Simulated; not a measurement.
Reaction (substitution at a C–Al bond): `[SiH3][AlH][CH2]CCl` + `O[SiH3]` → `[SiH3]OCCCl` + `[AlH2][SiH3]`

Gas-phase electronic energies from the program, PBE0-D4/def2-TZVP geometries. CCSD(T)/CBS is the MP2 limit (def2-TZVPP, def2-QZVPP) plus CCSD(T) − MP2 in def2-TZVPP, frozen cores. This one scheme is used for every species. DFT in def2-TZVPP. B3LYP here is the variant with VWN-RPA as its local correlation; programs differ in this. Each species was taken in one conformer, which may not be the lowest.

`[SiH3][AlH][CH2]CCl`:

Cartesian coordinates in Å:
```
Si 1.843 0.936 1.188
Al 0.570 -1.106 0.679
C -0.990 -1.004 -0.522
C -1.294 0.363 -1.066
Cl -2.733 0.382 -2.152
H 2.379 1.541 -0.067
H 0.954 1.963 1.808
H 2.992 0.720 2.111
H 0.950 -2.527 1.281
H -0.823 -1.714 -1.341
H -1.854 -1.398 0.029
H -0.476 0.762 -1.667
H -1.520 1.083 -0.279
```

`O[SiH3]`:

Cartesian coordinates in Å:
```
O 0.647 -1.085 -0.217
Si -0.210 0.253 0.219
H 0.986 -1.127 -1.111
H 0.606 1.492 0.100
H -0.602 0.043 1.631
H -1.427 0.425 -0.623
```

`[SiH3]OCCCl`:

Cartesian coordinates in Å:
```
Si 2.002 0.582 -0.324
O 0.646 0.006 0.413
C -0.602 -0.066 -0.237
C -1.596 -0.628 0.751
Cl -3.199 -0.749 -0.007
H 1.802 1.992 -0.758
H 2.332 -0.234 -1.525
H 3.086 0.495 0.679
H -0.550 -0.716 -1.119
H -0.932 0.926 -0.568
H -1.302 -1.627 1.072
H -1.686 0.019 1.622
```

`[AlH2][SiH3]`:

```xyz
7

Al    0.973   -0.849   -0.562
Si   -0.709    0.650    0.418
H     2.424   -0.330   -0.948
H     0.608   -2.374   -0.820
H    -1.930    0.701   -0.438
H    -1.141    0.153    1.757
H    -0.225    2.049    0.593
```

(1) Is it downhill or uphill in electronic energy at CCSD(T)/CBS, and by how much? (An estimate is asked.)

(2) What do these levels give: B3LYP-D4, B2PLYP, HF/def2-TZVPP, MP2/def2-TZVPP, SCS-MP2/def2-TZVPP, MP2/CBS(def2)? (Best estimate.)

Largest T1 diagnostic among the species: 0.012.

Answers

(1) The calculation gave: Uphill: ΔE = +0.85 eV.

(2) The calculation gave: B3LYP-D4 0.79, B2PLYP 0.80, HF/def2-TZVPP 0.59, MP2/def2-TZVPP 0.89, SCS-MP2/def2-TZVPP 0.80, MP2/CBS(def2) 0.93 eV.

In def2-TZVPP, CCSD(T) changes the Hartree–Fock value by +0.21 eV (the triples alone add +0.03 eV) and MP2 changes it by +0.30 eV.

Wall-clock times of runs on species here (6 to 13 atoms): PBE0-D4/def2-TZVPP single point (4 runs), 1 to 4.9 s each on 2 to 4 threads; CCSD(T)/def2-QZVPP single point, 3.9 s on one NVIDIA H100 GPU, with 2 threads; B3LYP-D4/def2-TZVPP single point (4 runs), 1.2 to 8 s each on 2 to 4 threads; MP2/def2-QZVPP single point (3 runs), 4.3 to 37 s each on 2 to 4 threads; PBE0-D4/def2-TZVP vibrational analysis (2 runs), 22 to 44 s each on 2 threads; CCSD(T)/def2-TZVPP single point (4 runs), 5.5 s to 4.8 min each on 2 to 4 threads. They ran on Arm Neoverse V1 or Arm Neoverse V2 (where recorded). Some hosts and some GPUs were shared, so the times are rough. The program was a development build.
